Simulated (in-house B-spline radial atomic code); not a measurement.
Successive ionisation energies of nobelium; each step leads to the configuration of the next row (after the last: bare). Dirac energy differences include first-order Breit, QED and recoil terms. NIST's values go from ground level to ground level; the uncertainty of those that are theory runs from under 0.1 % in few-electron ions to several per cent in heavy many-electron ones. Computed with an all-electron radial atomic-structure program (B-spline basis): Dirac-Hartree-Fock, jj configuration that fills j = l - 1/2 first, finite nuclei.

A number in brackets counts the electrons of a j subshell.

```tsv
ion	configuration	ionisation energy (eV)	tabulated value (eV)	tabulated kind	computed minus tabulated (eV)	highest orbital	largest mean radius (bohr)
No87+	[Ne] 3s2 3p1/2(2) 3p3/2(1)	12976.1	12980	tabulated theory	-4	3p3/2	0.12657
No88+	[Ne] 3s2 3p1/2(2)	14950.1	15000	tabulated theory	-50	3p1/2	0.11784
No89+	[Ne] 3s2 3p1/2(1)	15176.2	15200	tabulated theory	-24	3p1/2	0.11749
No90+	[Ne] 3s2	15628.5	15600	tabulated theory	29	3s1/2	0.11714
No91+	[Ne] 3s1	15838.0	15800	tabulated theory	38	3s1/2	0.11677
No92+	[He] 2s2 2p6	31692.7	31700	tabulated theory	-7	2p3/2	0.048757
No93+	[He] 2s2 2p1/2(2) 2p3/2(3)	32189.5	32200	tabulated theory	-10	2p3/2	0.048535
No94+	[He] 2s2 2p1/2(2) 2p3/2(2)	32690.0	32700	tabulated theory	-10	2p3/2	0.048316
No95+	[He] 2s2 2p1/2(2) 2p3/2(1)	33194.1	33200	tabulated theory	-6	2p3/2	0.048098
No96+	[He] 2s2 2p1/2(2)	40493.0	40500	tabulated theory	-7	2p1/2	0.046654
No97+	[He] 2s2 2p1/2(1)	41197.7	41200	tabulated theory	-2	2p1/2	0.046463
No98+	[He] 2s2	42065.2	42100	tabulated theory	-35	2s1/2	0.046271
No99+	[He] 2s1	42614.9	42632	tabulated theory	-17	2s1/2	0.046104
No100+	1s2	166048.5	166050	tabulated theory	-2	1s1/2	0.01156
No101+	1s1	168802.8	168804	tabulated theory	-1	1s1/2	0.011499
```

(1) Where is the largest jump?

Results:

(1) From No99+ to No100+, by a factor of 3.90 (42615 to 166050 eV); the highest orbital goes from 2s1/2 to 1s1/2.

Run times: 15 timed runs behind this needed 0.07 to 0.63 s of wall time each (median 0.18 s), on one thread (processor not recorded).
